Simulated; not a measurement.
Cost and result for the atomization energy of `C[BH][Zn][OH]` (9 atoms, 8 bonds).

```xyz
9

C    -0.8932   -1.3989   -0.2628
B     0.0501   -0.2555   -0.7249
Zn    0.8054    1.2081    0.4937
O     1.4181    2.4298    1.6459
H    -0.8225   -2.3131   -0.8591
H    -0.9007   -1.6426    0.7998
H    -1.8932   -0.9837   -0.4911
H     0.2900   -0.1946   -1.9020
H     1.9461    3.1504    1.3004
```

The species carries charge 0 and has multiplicity 1. For Zn the d shell is correlated and the shells below it are frozen. Scalar relativity is left out up to krypton. All single points use the PBE0-D4/def2-TZVP geometry. It is one conformer, not always the lowest. Program: an electronic-structure code. All runs use 4 threads of an Intel Xeon Platinum 8488C on a shared host. Times are those of one run each, without the atoms' runs, and a repeat can differ threefold. Electronic energies, without spin–orbit coupling; frozen cores. CCSD(T)/CBS adds CCSD(T) − MP2 in def2-TZVPP to the MP2 limit, and its time is that of the two runs behind it. T1 = 0.016. With those shells the extrapolation isn't a true limit. B3LYP takes the VWN-RPA correlation (the form of Gaussian; ORCA's B3LYP/G).

CCSD(T)/CBS is a level of theory with its own doubt, some kJ/mol a heavy atom from the limit and from the frozen cores, so smaller differences don't rank the functionals.

```tsv
level	functions	wall time
revPBE-D4/def2-TZVPP	227	1.1 s
PBE-D4/def2-TZVPP (with forces)	227	1.4 s
BHLYP-D4/def2-TZVPP	227	1.7 s
CAM-B3LYP-D4/def2-TZVPP	227	1.9 s
r2SCAN-D4/def2-TZVPP (with forces)	227	2.1 s
r2SCANh-D4/def2-TZVPP	227	2.4 s
CCSD(T)/def2-SVP	98	2.4 s
B3LYP-D4/def2-TZVPP (with forces)	227	2.5 s
B97M-V/def2-TZVPP	227	3.8 s
ωB97X-V/def2-TZVPP	227	3.8 s
MP2/def2-QZVPP	421	11 s
CCSD(T)/def2-TZVPP	227	50 s
CCSD(T)/CBS(def2)	–	60 s
```

(1) What atomization energy does each give, and how far from CCSD(T)/CBS? (Best estimate.)

Answers

(1) Computed: 
| level | atomization (kcal/mol) | difference from CCSD(T)/CBS | per bond |
| --- | --- | --- | --- |
| revPBE-D4/def2-TZVPP | 701.6 | -5.3 | -0.7 |
| PBE-D4/def2-TZVPP (with forces) | 720.6 | 13.7 | 1.7 |
| BHLYP-D4/def2-TZVPP | 685.8 | -21.1 | -2.6 |
| CAM-B3LYP-D4/def2-TZVPP | 711.9 | 5.0 | 0.6 |
| r2SCAN-D4/def2-TZVPP (with forces) | 715.6 | 8.7 | 1.1 |
| r2SCANh-D4/def2-TZVPP | 710.5 | 3.6 | 0.5 |
| CCSD(T)/def2-SVP | 665.7 | -41.2 | -5.1 |
| B3LYP-D4/def2-TZVPP (with forces) | 705.3 | -1.6 | -0.2 |
| B97M-V/def2-TZVPP | 708.2 | 1.3 | 0.2 |
| ωB97X-V/def2-TZVPP | 710.8 | 3.9 | 0.5 |
| MP2/def2-QZVPP | 715.4 | 8.5 | 1.1 |
| CCSD(T)/def2-TZVPP | 689.0 | -17.9 | -2.2 |
| CCSD(T)/CBS(def2) | 706.9 | 0.0 | 0.0 |

The D4 term adds +4.7 kcal/mol with B3LYP and +2.5 kcal/mol with PBE0; it sums over pairs of atoms, weighted by their polarisabilities, and B3LYP, whose exchange is more repulsive, gets the larger term. In def2-TZVPP, CCSD(T) changes the Hartree–Fock value by +170.4 kcal/mol (the triples alone add +9.7 kcal/mol) and MP2 changes it by +185.9 kcal/mol; breaking electron pairs costs correlation energy, which Hartree–Fock lacks. Leaving LDA and LC-ωPBE aside and taking each functional with its dispersion term where it has one, the values spread over 34.8 kcal/mol, from BHLYP-D4 to PBE-D4. LDA lies +93.5 kcal/mol from PBE without D4, its usual overbinding.
